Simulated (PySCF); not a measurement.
These are PBE-D3(BJ)/def2-TZVP // BP86-D3(BJ)/def2-SVP (PySCF 2.14.0) values and carry that method's errors. All species are isolated molecules in the gas phase. 

Reference species: [Ti(F)4] (neutral, multiplicity 1).

The charge on the central atom (Mulliken) is 1.48 e. The coordination number is 4.

Changed species: [Ti(F)(CH3)3] (3 of 4 F replaced by CH3; the reference has 0 of 4 F replaced by CH3).

Q: Predict the effect on the charge on the central atom (Mulliken) and coordination number.

A: the charge on the central atom (Mulliken) falls by 0.28 e, to 1.20 e; the coordination number hardly moves.
